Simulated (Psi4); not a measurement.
H4AlF2N, singlet, geometry from GFN2-xTB (such geometries of metal compounds can be far from the true shape); MP2/def2-QZVPP in Psi4 1.11.

Here is a job for Psi4.
```
memory 2 GB

molecule {
0 1
  Al    0.09171219   -0.31035374    0.44498568
  H     1.02248194   -1.35229610    1.00492044
  F     0.24905392    1.23259678    1.03723426
  F    -1.40038199   -0.83196859   -0.06273867
  N     0.78823692    0.14666569   -1.45726056
  H     0.76890504   -0.64446973   -2.09378347
  H     1.72131898    0.54764743   -1.45863932
  H     0.13932982    0.85140346   -1.80694784
}

set basis def2-qzvpp
set freeze_core true

energy('mp2')
print_variables()
```

Output, abridged:

```
    SCF Algorithm Type (re)set to DF.

   => Loading Basis Set <=

    Name: DEF2-QZVPP
    Role: ORBITAL
    Keyword: BASIS

         ---------------------------------------------------------
                                   SCF
               by Justin Turney, Rob Parrish, Andy Simmonett
                          and Daniel G. A. Smith
                              RHF Reference
         ---------------------------------------------------------

  ==> Geometry <==

    Molecular point group: c1
    Full point group: C1

    Geometry (in Angstrom), charge = 0, multiplicity = 1:

       Center              X                  Y                   Z               Mass
    ------------   -----------------  -----------------  -----------------  -----------------
         AL           0.148095186652    -0.318651901040     0.376013032548    26.981538530000
         H            1.078864936652    -1.360594261040     0.935947792548     1.007825032230
         F            0.305436916652     1.224298618960     0.968261612548    18.998403162730
         F           -1.343998993348    -0.840266751040    -0.131711317452    18.998403162730
         N            0.844619916652     0.138367528960    -1.526233207452    14.003074004430
         H            0.825288036652    -0.652767891040    -2.162756117452     1.007825032230
         H            1.777701976652     0.539349268960    -1.527611967452     1.007825032230
         H            0.195712816652     0.843105298960    -1.875920487452     1.007825032230

  Running in c1 symmetry.

  Rotational constants: A =      0.19416  B =      0.18005  C =      0.11120 [cm^-1]
  Rotational constants: A =   5820.74551  B =   5397.77903  C =   3333.55411 [MHz]
  Nuclear repulsion =  175.544696320355030

  Charge       = 0
  Multiplicity = 1
  Electrons    = 42
  Nalpha       = 21
  Nbeta        = 21

  ==> Algorithm <==

  SCF Algorithm Type is DF.
  DIIS enabled.
  MOM disabled.
  Fractional occupation disabled.
  Guess Type is SAD.
  Energy threshold   = 1.00e-08
  Density threshold  = 1.00e-08
  Integral threshold = 1.00e-12

  ==> Primary Basis <==

  Basis Set: DEF2-QZVPP
    Blend: DEF2-QZVPP
    Number of shells: 113
    Number of basis functions: 361
    Number of Cartesian functions: 442
    Spherical Harmonics?: true
    Max angular momentum: 4

   => Loading Basis Set <=

    Name: (DEF2-QZVPP AUX)
    Role: JKFIT
    Keyword: DF_BASIS_SCF

  ==> Integral Setup <==

  SCF_SUBTYPE=INCORE selected. In-core MEM_DF algorithm will be used.
  Using in-core AOs.

  ==> MemDFJK: Density-Fitted J/K Matrices <==

    J tasked:                   Yes
    K tasked:                   Yes
    wK tasked:                   No
    Algorithm:                 Core
    Schwarz Cutoff:           1E-12
    Mask sparsity (%):       7.6104
    Fitting Condition:        1E-10

   => Auxiliary Basis Set <=

  Basis Set: (DEF2-QZVPP AUX)
    Blend: DEF2-UNIVERSAL-JKFIT
    Number of shells: 137
    Number of basis functions: 431
    Number of Cartesian functions: 514
    Spherical Harmonics?: true
    Max angular momentum: 4

  Minimum eigenvalue in the overlap matrix is 5.5277440423E-05.
  Reciprocal condition number of the overlap matrix is 5.9468770833E-06.
    Using symmetric orthogonalization.

  ==> Pre-Iterations <==

  SCF Guess: Superposition of Atomic Densities via on-the-fly atomic UHF (no occupation information).

   -------------------------
    Irrep   Nso     Nmo
   -------------------------
     A        361     361
   -------------------------
    Total     361     361
   -------------------------

  ==> Iterations <==

                           Total Energy        Delta E     RMS |[F,P]|

   @DF-RHF iter SAD:  -496.48542353637873   -4.96485e+02   0.00000e+00
   @DF-RHF iter   1:  -497.76014232148009   -1.27472e+00   1.83151e-03 DIIS/ADIIS
   @DF-RHF iter   2:  -497.87379535178570   -1.13653e-01   1.18320e-03 DIIS/ADIIS
   @DF-RHF iter   3:  -497.92193321338169   -4.81379e-02   1.04502e-04 DIIS/ADIIS
   @DF-RHF iter   4:  -497.92296365490523   -1.03044e-03   3.89372e-05 DIIS
   @DF-RHF iter   5:  -497.92308542277328   -1.21768e-04   1.13715e-05 DIIS
   @DF-RHF iter   6:  -497.92309516784587   -9.74507e-06   2.23597e-06 DIIS
   @DF-RHF iter   7:  -497.92309582947570   -6.61630e-07   4.69643e-07 DIIS
   @DF-RHF iter   8:  -497.92309586161826   -3.21426e-08   1.08312e-07 DIIS
   @DF-RHF iter   9:  -497.92309586334437   -1.72611e-09   2.39256e-08 DIIS
   @DF-RHF iter  10:  -497.92309586342844   -8.40714e-11   4.33800e-09 DIIS
  Energy and wave function converged.

  ==> Post-Iterations <==

    Orbital Energies [Eh]
    ---------------------

    Doubly Occupied:

[...]
    Virtual:

[...]
     361A    289.035967

    Final Occupation by Irrep:
              A
    DOCC [    21 ]
    NA   [    21 ]
    NB   [    21 ]

  @DF-RHF Final Energy:  -497.92309586342844

   => Energetics <=

    Nuclear Repulsion Energy =            175.5446963203550297
    One-Electron Energy =               -1044.2533695504464504
    Two-Electron Energy =                 370.7855773666630057
    Total Energy =                       -497.9230958634284434

Computation Completed

Properties will be evaluated at   0.000000,   0.000000,   0.000000 [a0]

Properties computed using the SCF density matrix

 Multipole Moments:

 ------------------------------------------------------------------------------------
     Multipole            Electronic (a.u.)      Nuclear  (a.u.)        Total (a.u.)
 ------------------------------------------------------------------------------------

 L = 1.  Multiply by 2.5417464519 to convert [e a0] to [Debye]
 Dipole X            :         -3.4099064            4.4750338            1.0651275
 Dipole Y            :          0.8330136           -0.6586126            0.1744010
 Dipole Z            :          3.5497336           -5.4742553           -1.9245217
 Magnitude           :                                                    2.2065122

 ------------------------------------------------------------------------------------

  //>>>>>>>>>>>>>>>>>>>>>>>>>>>>>>>>>>>//
  //               DFMP2               //
  //<<<<<<<<<<<<<<<<<<<<<<<<<<<<<<<<<<<//

   => Loading Basis Set <=

    Name: (DEF2-QZVPP AUX)
    Role: RIFIT
    Keyword: DF_BASIS_MP2

	 --------------------------------------------------------
	                          DF-MP2
	      2nd-Order Density-Fitted Moller-Plesset Theory

	        Rob Parrish, Justin Turney, Andy Simmonett,
	           Ed Hohenstein, and C. David Sherrill
	 --------------------------------------------------------

   => Auxiliary Basis Set <=

  Basis Set: (DEF2-QZVPP AUX)
    Blend: DEF2-QZVPP-RI
    Number of shells: 204
    Number of basis functions: 814
    Number of Cartesian functions: 1079
    Spherical Harmonics?: true
    Max angular momentum: 5

	 --------------------------------------------------------
	                 NBF =   361, NAUX =   814
	 --------------------------------------------------------
	   CLASS    FOCC     OCC    AOCC    AVIR     VIR    FVIR
	   PAIRS       8      21      13     340     340       0
	 --------------------------------------------------------

	-----------------------------------------------------------
	 ==================> DF-MP2 Energies <====================
	-----------------------------------------------------------
	 Reference Energy          =    -497.9230958634284434 [Eh]
	 Singles Energy            =      -0.0000000000000000 [Eh]
	 Same-Spin Energy          =      -0.2115231040308902 [Eh]
	 Opposite-Spin Energy      =      -0.6796540072911160 [Eh]
	 Correlation Energy        =      -0.8911771113220063 [Eh]
	 Total Energy              =    -498.8142729747504518 [Eh]
	-----------------------------------------------------------
	 ================> DF-SCS-MP2 Energies <==================
	-----------------------------------------------------------
	 SCS Same-Spin Scale       =       0.3333333333333333 [-]
	 SCS Opposite-Spin Scale   =       1.2000000000000000 [-]
	 SCS Same-Spin Energy      =      -0.0705077013436301 [Eh]
	 SCS Opposite-Spin Energy  =      -0.8155848087493393 [Eh]
	 SCS Correlation Energy    =      -0.8860925100929693 [Eh]
	 SCS Total Energy          =    -498.8091883735214083 [Eh]
	-----------------------------------------------------------

  Variable Map:
  ----------------------------------------------------------------------------
[...]
  Array Variable Map:
  ----------------------------------------------------------------------------
[...]
[...]
```
